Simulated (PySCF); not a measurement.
Run record: geometry optimisation, HfCpF3 (`[F][Hf+]1234([F])([F])<-[cH]5[cH]->1[cH]->2[cH-]->3[cH]->45`).

Computed with PBE0-D3(BJ)/def2-SVP geometry optimisation, gas phase, def2 core potentials past Kr (PySCF 2.14.0). Start geometry: GFN2-xTB. A driver script takes a list of jobs; this job's settings line and coordinates (Å) are shown.

Command:
```bash
OMP_NUM_THREADS=1 python probes_run.py task.json out
```

Input:
```
{"job": {"xc": "PBE0", "basis": "def2-SVP", "d3": "d3bj", "grid": 1, "maxiter": 40, "shake": 0.03, "kind": "geom"}, "charge": 0, "multiplicity": 1}
Hf     0.045230    -0.070960    -1.336470
C     -1.213410    -0.106210     0.714980
C     -0.508750     1.107190     0.703700
C      1.029120     0.784980     0.693480
C      1.026300    -0.659180     0.668510
C     -0.288900    -1.161550     0.709470
H     -2.235370    -0.179540     0.882390
H     -0.807740     2.123510     0.860830
H      1.745660     1.485730     0.900060
H      1.942350    -1.209490     0.858960
H     -0.558940    -2.227900     0.880350
F      1.646420    -0.002870    -2.163740
F     -0.923930     1.478440    -2.185050
F     -0.917480    -1.405970    -2.144250
```

Output:
```
step   0  E = -540.42445961  max force = 0.138937
step   1  E = -540.47716200  max force = 0.040464
step   2  E = -540.48526980  max force = 0.017744
step   3  E = -540.48904059  max force = 0.011222
step   4  E = -540.48995554  max force = 0.006395
step   5  E = -540.49026577  max force = 0.001337
step   6  E = -540.49036141  max force = 0.001196
step   7  E = -540.49039956  max force = 0.001093
step   8  E = -540.49041448  max force = 0.000809
step   9  E = -540.49042079  max force = 0.000487
step  10  E = -540.49042616  max force = 0.000340
optimisation converged
```

Energies in Eh; «max force» is the largest Cartesian gradient component in Eh/bohr.

Question: How much energy does the optimisation release, in kcal/mol?

Answer: E(step 0) − E(last step) = 0.065967 Eh, which is 41.4 kcal/mol.

Summary of the converged run: final energy -540.49043 Eh after 10 steps; dipole 3.24 D.

Question: Give the final coordinates.

Answer: 0.107 Å rms from the input after alignment:
```
atom  x, y, z in Å
Hf1    0.0972   -0.0147   -1.4051
C2    -1.2563   -0.0885    0.7135
C3    -0.5142    1.1182    0.7611
C4     0.8583    0.7835    0.8570
C5     0.9651   -0.6310    0.8758
C6    -0.3412   -1.1692    0.7891
H7    -2.3398   -0.1726    0.6239
H8    -0.9260    2.1255    0.7074
H9     1.6902    1.4872    0.8933
H10    1.8933   -1.2000    0.9285
H11   -0.5997   -2.2274    0.7638
F12    1.9159   -0.0157   -2.0187
F13   -0.7336    1.5071   -2.2306
F14   -0.7288   -1.5463   -2.2158
```

On an Arm Neoverse V1 with one thread, no GPU, on a shared host, this took 3.9 min and 0.70 GiB of memory at its peak.
Labels such as C1 count atoms from 1, the log's own numbers from 0.
